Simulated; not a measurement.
Program: an electronic-structure code. Geometries: PBE0-D4/def2-TZVP. ΔE: electronic, gas phase. CCSD(T)/CBS adds triple-zeta CCSD(T) − MP2 to the extrapolated MP2 energy (def2 sets, frozen cores). For Br outer-core shells are correlated without core-valence functions, which leaves a few kJ/mol of doubt a bond. Scalar relativity is left out up to krypton. One conformer a species, not always the lowest.

Consider the redistribution: `[O]1[AlH][SiH2]1` + `BCC(Cl)Br` → `[Br][Al]1[O][SiH2]1` + `BCCCl`.

```
              species  MP2/CBS(def2) energy (Eh)
   `[O]1[AlH][SiH2]1`                 -608.04349
          `BCC(Cl)Br`                -3136.89646
`[Br][Al]1[O][SiH2]1`                -3180.83507
              `BCCCl`                 -564.18867
```

Work out ΔE.

ΔE = (-3180.83507) + (-564.18867) − (-608.04349) − (-3136.89646) = -0.08379 Eh = -220.0 kJ/mol. CCSD(T)/CBS gives -219.4 kJ/mol.

Largest T1 diagnostic among the species: 0.016.

In def2-TZVPP, CCSD(T) changes the Hartree–Fock value by +24.6 kJ/mol (the triples alone add +4.2 kJ/mol) and MP2 changes it by +24.0 kJ/mol. The D4 term adds +5.9 kJ/mol with B3LYP and +2.9 kJ/mol with PBE0; it sums over pairs of atoms, weighted by their polarisabilities, and B3LYP, whose exchange is more repulsive, gets the larger term.

B3LYP here is the variant with VWN-RPA as its local correlation; programs differ in this.

Wall-clock times of runs on species here (6 to 10 atoms): PBE0-D4/def2-TZVPP single point (4 runs), 1.7 to 4.2 s each on 2 to 4 threads; PBE0-D4/def2-TZVP vibrational analysis (3 runs), 44 s to 2 min each on 2 threads. They ran on Arm Neoverse V1 or Arm Neoverse V2. The hosts were shared, and the program was a development build.
